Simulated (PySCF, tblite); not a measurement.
Isomers of C5H13FSSi. Computed values, GFN2-xTB/tblite, gas phase, harmonic and unscaled. This tight-binding method is rough: wavenumbers can miss measured ones by several per cent, in bad cases by 10 to 20. Modes of hydrogen on silicon and sulfur can be 10 to 20 % off. One conformer each.

Electronic energies: PBE0/pcSseg-1 single points on the GFN2-xTB geometries (PySCF, gas phase).

```csv
SMILES,"electronic energy, lowest = 0 (kcal/mol)"
CCSC[C@H](C)[SiH2]F,12.6
C[SiH2][C@@H](CF)CSC,49.5
CSC(C)(C)[SiH2]CF,57.6
CCCS[Si@H](C)CF,29.1
CCS[SiH2][C@H](F)CC,35.5
C[SiH2]C[C@@H](C)SCF,47.7
C[Si@H](F)C(C)(C)CS,0.0
```

How do GFN2-xTB zero-point energies change the relative energies?

| SMILES | ZPE (kcal/mol) | of it from modes above 1550 cm⁻¹ | electronic (kcal/mol) | with ZPE, lowest = 0 (kcal/mol) | lowest mode (cm⁻¹) | rings |
| --- | --- | --- | --- | --- | --- | --- |
| C[Si@H](F)C(C)(C)CS | 104.9 | 54.3 | 0.0 | 0.0 | 32 | 0 |
| CCSC[C@H](C)[SiH2]F | 105.5 | 53.9 | 12.6 | 13.3 | 2 | 0 |
| CCCS[Si@H](C)CF | 106.2 | 54.8 | 29.1 | 30.5 | 35 | 0 |
| CCS[SiH2][C@H](F)CC | 105.6 | 53.8 | 35.5 | 36.2 | 27 | 0 |
| C[SiH2]C[C@@H](C)SCF | 104.1 | 53.6 | 47.7 | 46.9 | 30 | 0 |
| C[SiH2][C@@H](CF)CSC | 104.0 | 53.7 | 49.5 | 48.7 | 27 | 0 |
| CSC(C)(C)[SiH2]CF | 104.0 | 53.9 | 57.6 | 56.8 | 20 | 0 |

The zero-point energies span 2.2 kcal/mol, from `CSC(C)(C)[SiH2]CF` to `CCCS[Si@H](C)CF`. The order is unchanged.

And how do the electronic energies of GFN2-xTB itself compare?

`C[Si@H](F)C(C)(C)CS` 3.3; `CCSC[C@H](C)[SiH2]F` 0.0; `CCCS[Si@H](C)CF` 31.7; `CCS[SiH2][C@H](F)CC` 24.4; `C[SiH2]C[C@@H](C)SCF` 48.7; `C[SiH2][C@@H](CF)CSC` 47.5; `CSC(C)(C)[SiH2]CF` 51.5 kcal/mol, lowest = 0. Against the energies above, taken from the same isomer `C[Si@H](F)C(C)(C)CS`, the largest difference is 15.9 kcal/mol.

What do entropy and thermal enthalpy add at 298.15 K and 1 bar (rigid rotor, harmonic oscillator, one conformer each)?

```json
{"SMILES": "C[Si@H](F)C(C)(C)CS", "point group": "C1", "symmetry number": "1", "S (cal/(mol K))": "109.5", "H − H(0) (kcal/mol)": "8.38", "ZPE + H − H(0) − TS (kcal/mol)": "80.6"}
{"SMILES": "CCCS[Si@H](C)CF", "point group": "C1", "symmetry number": "1", "S (cal/(mol K))": "113.4", "H − H(0) (kcal/mol)": "8.50", "ZPE + H − H(0) − TS (kcal/mol)": "80.9"}
{"SMILES": "CCS[SiH2][C@H](F)CC", "point group": "C1", "symmetry number": "1", "S (cal/(mol K))": "111.9", "H − H(0) (kcal/mol)": "8.25", "ZPE + H − H(0) − TS (kcal/mol)": "80.5"}
{"SMILES": "C[SiH2]C[C@@H](C)SCF", "point group": "C1", "symmetry number": "1", "S (cal/(mol K))": "112.8", "H − H(0) (kcal/mol)": "8.36", "ZPE + H − H(0) − TS (kcal/mol)": "78.8"}
{"SMILES": "C[SiH2][C@@H](CF)CSC", "point group": "C1", "symmetry number": "1", "S (cal/(mol K))": "113.7", "H − H(0) (kcal/mol)": "8.43", "ZPE + H − H(0) − TS (kcal/mol)": "78.6"}
```

Not tabulated: `CCSC[C@H](C)[SiH2]F` (lowest mode only 2 cm⁻¹); `CSC(C)(C)[SiH2]CF` (lowest mode only 20 cm⁻¹).

Wall-clock times with 21 atoms in the input: PBE0/pcSseg-1 NMR shielding in PySCF (7 runs), 75 to 96 s each. They ran on one thread of Arm Neoverse N1. The times give a sense of scale. The hosts were shared with other jobs.
